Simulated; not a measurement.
Ionisation ladder of promethium, from Pm44+ to Pm60+. Each ion is in the ground configuration listed by NIST, and IE = E(next ion) - E(this ion), with E = 0 for the bare nucleus. Method: Dirac Kohn-Sham, exchange-only PBE, spin-unpolarised, spherical densities, finite nucleus; open shells fill j = l - 1/2 first; Fermi nuclear charge, rms radius 4.962 fm; computed with a radial shooting solver on a logarithmic mesh with Libxc functionals.

species  configuration  E (hartree)  IE, Delta-SCF (eV)  <r> HOMO (bohr)  IE, NIST (eV)    kind  error (eV)
Pm44+     [Ne] 3s2 3p5   -8286.3819              3620.7            0.236           3613  theory        +7.7
Pm45+     [Ne] 3s2 3p4   -8153.3221              3718.9            0.235           3718  theory        +0.9
Pm46+     [Ne] 3s2 3p3   -8016.6559              3817.4            0.233           3816  theory        +1.4
Pm47+     [Ne] 3s2 3p2   -7876.3682              4067.1            0.222           4056  theory       +11.1
Pm48+     [Ne] 3s2 3p1   -7726.9061              4170.3            0.221           4166  theory        +4.3
Pm49+         [Ne] 3s2   -7573.6488              4388.0            0.233           4371  theory       +17.0
Pm50+         [Ne] 3s1   -7412.3936              4484.5            0.232           4476  theory        +8.5
Pm51+             [Ne]   -7247.5924             10131.0           0.0869          10115  theory       +16.0
Pm52+     [He] 2s2 2p5   -6875.2852             10400.6           0.0863          10378  theory       +22.6
Pm53+     [He] 2s2 2p4   -6493.0699             10672.0           0.0857          10671  theory        +1.0
Pm54+     [He] 2s2 2p3   -6100.8793             10945.0           0.0851          10942  theory        +3.0
Pm55+     [He] 2s2 2p2   -5698.6594             11851.9           0.0785          11819  theory       +32.9
Pm56+     [He] 2s2 2p1   -5263.1083             12147.5           0.0780          12136  theory       +11.5
Pm57+         [He] 2s2   -4816.6967             12573.9           0.0935          12532  theory       +41.9
Pm58+         [He] 2s1   -4354.6139             12805.7           0.0931        12797.3  theory        +8.4
Pm59+             [He]   -3884.0141               52378           0.0230        52144.3  theory      +233.6
Pm60+              1s1   -1959.1629               53312           0.0229        53346.3  theory       -34.8

Reference values: NIST Atomic Spectra Database (exp. = measured, semi-emp. = semi-empirical, theory = theoretical value adopted there). The ionisation energy per charge of the ion left behind rises most, in proportion, at Pm59+ ([He]), from 217.05 to 872.96 eV. Spin polarisation and multiplet splitting are left out, so open shells lie too high by an amount that depends on their filling.

Beside tabulated values, note that spin-unpolarised runs miss the spin-polarisation part of the exchange energy of open shells.

Cost: 17 timed runs behind this needed 0.02 to 0.06 s of wall time each (median 0.04 s), on one thread (processor not recorded).
